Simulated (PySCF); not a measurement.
Isomers C₂H₉FO₂Si₂:

A. `[SiH2](O[SiH2]OC)CF`
B. `F[SiH2]OCOC[SiH3]`
C. `FC[SiH2]OCO[SiH3]`
D. SMILES CCO[SiH2]O[SiH2]F

Spectrum 1. 1H NMR (300 MHz, computed): δ 5.31 (s, 2H), 4.85 (m, 2H), 3.99 (t, 3H), 3.71 (q, 2H). 13C{1H} NMR (computed): δ 95.2 (CH2), 56.9 (CH2).

Spectrum 2. 1H NMR (300 MHz, computed): δ 5.19 (m, 2H), 5.01 (m, 2H), 4.88 (s, 2H), 3.89 (s, 3H). 13C{1H} NMR (computed): δ 78.1 (CH2), 50.7 (CH3).

Spectrum 3. 1H NMR (300 MHz, computed): δ 5.05 (s, 2H), 4.98 (m, 2H), 4.01 (q, 2H), 1.37 (t, 3H). 13C{1H} NMR (computed): δ 59.6 (CH2), 20.3 (CH3).

Spectrum 4. 1H NMR (300 MHz, computed): δ 5.44 (s, 2H), 5.18 (m, 2H), 5.05 (m, 2H), 4.73 (s, 3H). 13C{1H} NMR (computed): δ 89.2 (CH2), 76.6 (CH2).

[PySCF 2.14: shieldings: GIAO PBE0/pcSseg-1; GFN2-xTB geometry; isolated molecule; non-relativistic; averaged over atoms made equivalent by symmetry, fast rotation or ring inversion; one conformer]

Referencing at the same level of theory: 1H (σref 31.72), 13C (σref 186.93) against TMS. Splittings of carbon signals by F and P are missing where no couplings were computed. Where no couplings were computed, multiplicities follow the n + 1 count of equivalent neighbours, and m marks all less simple cases (inequivalent or close neighbours, rings, F or P nearby). Shifts are as computed. Against solution values, carbons near 30 ppm lie about +3 ppm off and those near 130 ppm about +5 ppm. Of 1309 compounds with measured shifts, 239 miss one by over three times the rms of a fit or turn the order of signals round; such compounds aren't used in these exercises.

Q: Which spectrum belongs to which compound?

A: 1–B, 2–A, 3–D, 4–C.

- Spectrum 1 (B): 2 13C signals; δC 95.2 is an sp3 carbon bearing two oxygens; δC 56.9 is an sp3 CH2 bonded to O and Si.
- Spectrum 2 (A): 2 13C signals; δC 78.1 is an sp3 CH2 bonded to F and Si; δC 50.7 is a methyl carbon bonded to O.
- Spectrum 3 (D): 2 13C signals; δC 59.6 is an sp3 CH2 bonded to O; δC 20.3 is a methyl carbon.
- Spectrum 4 (C): 2 13C signals; δC 89.2 is an sp3 carbon bearing two oxygens; δC 76.6 is an sp3 CH2 bonded to F and Si.

Time and hardware: 4 timed runs behind this (PBE0/pcSseg-1 NMR shielding; inputs of 16 atoms) needed 47 to 59 s of wall time each, on one thread of Arm Neoverse N1. The hosts were shared, so the times are rough.
